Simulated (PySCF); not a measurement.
Cartesian coordinates (Å):
```xyz
14

F      2.7003    -0.0537    -0.4535
H      2.3509     0.8510    -0.4110
F      1.7483     2.1941    -0.3342
H      0.8728     2.2691     0.0760
F     -0.4557     2.2843     0.7210
H     -1.2002     1.8554     0.2692
F     -2.2684     1.1448    -0.4509
H     -2.4214     0.2126    -0.2258
F     -2.5633    -1.2037     0.1458
H     -1.8076    -1.7825    -0.0415
F     -0.6030    -2.5776    -0.3484
H      0.2290    -2.3000     0.0656
F      1.4459    -1.7854     0.7215
H      1.9723    -1.1085     0.2661
```
Charge 0, spin multiplicity 1.

Problem. What is the computed S1 oscillator strength, HOMO and total energy (PBE0-D3(BJ)/def2-TZVP // B3LYP-D3(BJ)/def2-TZVP in PySCF)?

Solution. 
```yaml
S1 oscillator strength: 0.006
HOMO: -12.47 eV
total_energy: -702.8513 Ha
```
